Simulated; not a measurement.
Start from `CC(C)BS` and change one atom or group to get `CC(C)BCl`.

PBE0-D4/def2-TZVP geometries, multiplicity 1. Each molecule was computed in one conformer, which needn't be the lowest.

```csv
property,`CC(C)BS`
size of the dipole moment (ωB97M-V/def2-TZVPP) / D,1.27
LUMO energy (ωB97M-V/def2-TZVPP) / eV,1.16
zero-point energy (PBE0-D4/def2-TZVP) / kJ/mol,305.5
HOMO–LUMO gap (PBE/def2-TZVPP) / eV,5.21
LUMO energy (PBE/def2-TZVPP) / eV,-1.76
"ideal-gas entropy at 298 K and 1 bar (rigid rotor, harmonic PBE0-D4/def2-TZVP) / J/(mol·K)",352
```

(1) Give the same properties after the change, and the shifts. (Estimate.)

## Answers

(1) The program gave:
| property | `CC(C)BCl` | shift |
| --- | --- | --- |
| size of the dipole moment (ωB97M-V/def2-TZVPP) / D | 1.28 | 0.01 |
| LUMO energy (ωB97M-V/def2-TZVPP) / eV | 0.78 | -0.38 |
| zero-point energy (PBE0-D4/def2-TZVP) / kJ/mol | 281.4 | -24.1 |
| HOMO–LUMO gap (PBE/def2-TZVPP) / eV | 4.62 | -0.59 |
| LUMO energy (PBE/def2-TZVPP) / eV | -2.19 | -0.43 |
| ideal-gas entropy at 298 K and 1 bar (rigid rotor, harmonic PBE0-D4/def2-TZVP) / J/(mol·K) | 346 | -6 |

The zero-point energy changes by -24.1 kJ/mol with -3 modes. Dipoles are sizes alone; their direction can turn. Modes under 60 cm⁻¹, often nearly free rotors, make the harmonic entropy too high.

Positive LUMOs are unbound, so they and the gaps depend on the basis.

Wall times of runs on species here (13 to 14 atoms): PBE0-D4/def2-TZVPP single point (2 runs), 3.2 to 3.8 s each; B97M-V/def2-TZVPP single point (2 runs), 11 to 12 s each; PBE0-D4/def2-TZVP relaxation (2 runs), 27 to 49 s each; PBE0-D4/def2-TZVP vibrational analysis (2 runs), 3.2 to 3.7 min each. They ran on 4 threads of Arm Neoverse V1. The hosts were shared, so the times are rough. The program was a development build.
